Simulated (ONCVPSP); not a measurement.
# Rb: ONCV pseudisation with LDA (Perdew-Wang 92), scalar-relativistic reference atom.

Rb, optimised norm-conserving Vanderbilt (ONCV), made with ONCVPSP 4.0.1 (LDA (Perdew-Wang 92), scalar-relativistic). Core [Kr], reference 5s0.5 5p0.5. Waves: 5s: rc 3.85 bohr, ncon 4, nbas 8, qcut 2 1/bohr, 1 projector; 5p: rc 3.70 bohr, ncon 4, nbas 9, qcut 2.4 1/bohr, local; d scattering state at 0.16 Ha: rc 3.85 bohr, ncon 4, nbas 9, qcut 2.6 1/bohr, 2 projectors, debl 2.3 Ha. Local part: the p channel. Core correction: Teter function, fcfact 5, rcfact 1.25.

All-electron outer shells of the reference configuration (LDA (PZ), scalar-relativistic, ld1.x):

```
shell  level (eV)  outermost node (bohr)  outermost maximum (bohr)
   4p      -16.77                   0.64                      1.42
   5s       -2.73                   1.78                      4.16
   5p       -1.12                   2.19                      6.14
```

(1) Estimate the cutoffs (Ha) at which the residual kinetic energy of the hardest occupied pseudo-wave falls to 1 and 0.1 mHa per electron.

(2) What does a ghost test show?

Results:

(1) 1.2 Ha and 3.7 Ha. The cutoffs count occupied waves only; projector 2 of the d channel, the hardest unoccupied one, needs 29 Ha at the loose tolerance.

(2) Ghosts flagged at negative energy: s at -11.2 eV; GHOST(+) flags only above 600 eV. A true bound ghost makes a file unfit for plane-wave use.

Its largest configuration-test error is +3.3 meV (5s1 5p0). 2 of 3 tests not solved or not reliable.

Cost: the ONCVPSP run behind this took 3.1 s of wall time on one thread (processor not recorded).
